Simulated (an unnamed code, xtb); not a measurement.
# A geometry optimisation of CHClFTe+ with r2SCAN-D4/def2-SVP

The starting geometry of this gas-phase singlet has its atoms placed at random.

```yaml
atoms:
  - { symbol: C, position_ang: [-1.2186, 1.1399, 1.1913] }
  - { symbol: Cl, position_ang: [-0.2771, -0.4052, 1.2170] }
  - { symbol: F, position_ang: [-1.3402, -1.4792, 0.3951] }
  - { symbol: Te, position_ang: [1.0339, 0.8632, -0.8912] }
  - { symbol: H, position_ang: [1.2238, -1.4415, -0.1887] }
```

Problem. Guess where an optimisation with r2SCAN-D4/def2-SVP ends from this start.

Solution. It ends as a structure with Cl2 bridging C1 and F3, given below by its coordinates. Distances that change by over a tenth: C1–Cl2 (1.81 → 1.54 Å), Cl2–Te4 (2.79 → 3.36 Å). Contacts that close: C1–Te4 (3.08 → 1.98 Å), Te4–H5 (2.42 → 1.67 Å).

The energy falls by 7.21 eV over 25 steps:

```tsv
step	E − E(last) (eV)
1	7.211
4	4.038
6	3.040
9	2.051
12	1.197
14	0.720
17	0.238
20	0.012
22	0.001
25	0.000
```

Final geometry (Å):

```xyz
5

C     0.1174   -0.6839    0.3284
Cl   -1.0267   -1.4481    1.0261
F    -2.5524   -0.6518    1.5596
Te    0.7249    1.0796   -0.3391
H     2.1587    0.3816   -0.8515
```

From the same start GFN2-xTB ends elsewhere, differing in Cl2–F3 (4.13 against 1.80 Å here), F3–Te4 (1.92 against 4.16 Å here).

From so rough a start the end depends on the optimiser's path, so another program may land elsewhere. No frequencies were run, so the end isn't proven a minimum. Atoms past krypton carry core potentials, without spin–orbit terms. Run with the unnamed code, 90 s on 1 thread of Arm Neoverse V2, on a shared host.
